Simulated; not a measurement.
The gradient vanishes at this geometry of [MnH4]− (point group D4h).

```xyz
5

Mn     0.0000     0.0000     0.0000
H      0.4553     0.7972     1.3701
H      1.4317    -0.8186     0.0008
H     -1.4319     0.8184    -0.0007
H     -0.4551    -0.7970    -1.3702
```
Charge -1, spin multiplicity 5.

Problem. Is this stationary point a minimum or a saddle point for frozen-core MP2/def2-TZVPD, unrestricted as run? Give the evidence from the Hessian.

Solution. Minimum. Vibrational wavenumbers (cm⁻¹): 401, 585, 620, 620, 878, 1540, 1540, 1647, 1689. No other multiplicity that converged ends lower. <S²> of the reference determinant is 6.41 against 6.00 for a pure state, so the energy is that of a mixture of spin states. Frozen core orbitals: 5, fewer than the noble-gas cores hold.
